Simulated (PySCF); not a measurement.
SMILES c1ccc(-c2ccccn2)cc1 (C₁₁H₉N) (GFN2-xTB optimised geometry):

```
21

C     -1.797    -3.051     0.000
C     -2.480    -1.846     0.000
C     -1.788    -0.649     0.000
C     -0.394    -0.635     0.000
C      0.394     0.607     0.000
C     -0.180     1.882     0.000
C      0.643     2.994     0.000
C      2.017     2.817     0.000
C      2.496     1.516     0.000
N      1.720     0.453     0.000
C      0.282    -1.857     0.000
C     -0.411    -3.051     0.000
H     -2.342    -3.983     0.000
H     -3.560    -1.839     0.000
H     -2.350     0.272     0.000
H     -1.250     2.012     0.000
H      0.215     3.987     0.000
H      2.692     3.659     0.000
H      3.560     1.312     0.000
H      1.360    -1.843     0.000
H      0.128    -3.987     0.000
```

Level of theory: CAM-B3LYP/def2-SVP run with PySCF.

Task: What are the frontier orbital energies and the dipole moment?

Result: HOMO-2 -8.66 eV, HOMO-1 -8.43 eV, HOMO -7.68 eV, LUMO -0.14 eV, LUMO+1 0.56 eV; dipole moment 1.75 D.

On the same geometry PBE/def2-SVP run with PySCF gives HOMO-2 -6.24 eV, HOMO-1 -5.71 eV, HOMO -5.65 eV, LUMO -2.05 eV, LUMO+1 -1.55 eV; dipole moment 1.64 D.

Meta-Löwdin charges at CAM-B3LYP/def2-SVP: C1 -0.10, C2 -0.10, C3 -0.11, C4 -0.01, C5 0.13, C6 -0.13, C7 -0.07, C8 -0.13, C9 0.02, N10 -0.27, C11 -0.09, C12 -0.10, H13 0.10, H14 0.10, H15 0.10, H16 0.11, H17 0.11, H18 0.11, H19 0.10, H20 0.12, H21 0.10.
